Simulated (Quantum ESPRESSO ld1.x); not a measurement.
No4+, 98 electrons, occupied as [Rn] 5f12.

All-electron calculation, Dirac Kohn-Sham, HCTH/120, spin-unpolarised, spherical densities, point nucleus; open shells are shared between the two j in proportion to 2j + 1. Program: ld1.x of Quantum ESPRESSO 7.5.

Energy parts (eV):
total: -1002126
kinetic: 1320992
electron-nucleus: -2670272
Hartree: 363530
exchange-correlation: -16375

Orbitals (lengths in bohr, moments of r in powers of bohr; r(max) is where P^2 peaks; r(90%) holds 90 % of the orbital's charge):
orbital,occ.,eigenvalue (eV),r(max),<r^2>,r(90%),small-component weight
1s1/2,2,-150012,0.006597,0.0001917,0.0217,1.64e-01
2s1/2,2,-29240.0,0.04102,0.002775,0.0763,3.95e-02
2p1/2,2,-28268.3,0.02829,0.001864,0.0654,3.96e-02
2p3/2,4,-21771.7,0.03864,0.003019,0.0810,3.18e-02
3s1/2,2,-7652.13,0.1167,0.01808,0.185,1.37e-02
3p1/2,2,-7214.82,0.1073,0.01607,0.178,1.37e-02
3p3/2,4,-5676.68,0.1276,0.02208,0.207,1.14e-02
3d3/2,4,-5022.71,0.09723,0.01634,0.184,1.13e-02
3d5/2,6,-4732.18,0.1024,0.01790,0.191,1.08e-02
4s1/2,2,-2096.73,0.2586,0.08216,0.386,5.19e-03
4p1/2,2,-1894.78,0.2538,0.08094,0.386,5.08e-03
4p3/2,4,-1472.76,0.2919,0.1063,0.441,4.19e-03
4d3/2,4,-1164.00,0.2782,0.1028,0.442,3.97e-03
4d5/2,6,-1090.04,0.2886,0.1104,0.457,3.77e-03
4f5/2,6,-682.488,0.2395,0.09861,0.447,3.43e-03
4f7/2,8,-661.651,0.2440,0.1021,0.454,3.35e-03
5s1/2,2,-523.650,0.5235,0.3317,0.767,1.84e-03
5p1/2,2,-439.524,0.5334,0.3522,0.795,1.73e-03
5p3/2,4,-327.783,0.6085,0.4629,0.912,1.38e-03
5d3/2,4,-207.051,0.6405,0.5511,1.01,1.16e-03
5d5/2,6,-190.572,0.6636,0.5952,1.05,1.08e-03
5f5/2,5.14286,-55.9754,0.7663,1.089,1.49,6.42e-04
5f7/2,6.85714,-53.3430,0.7820,1.151,1.54,6.13e-04
6s1/2,2,-110.957,1.085,1.542,1.66,4.67e-04
6p1/2,2,-84.7655,1.166,1.860,1.84,3.86e-04
6p3/2,4,-65.5812,1.367,2.590,2.18,2.76e-04

The highest occupied level is 5f7/2 at -53.343 eV. The density falls to 0.001 e/bohr^3 at r = 3.11 bohr. For comparison, the ionisation energy in NIST's Atomic Spectra Database is 60 eV (theoretical). In exact Kohn-Sham theory the highest level is minus the ionisation energy, but local and semilocal functionals leave it too shallow, through self-interaction and a potential that decays too fast; potentials with the right tail come closer.

Beside tabulated values, note that spin-unpolarised runs miss the spin-polarisation part of the exchange energy of open shells.

Run time: the run behind this took 1.4 s on one thread (processor not recorded).
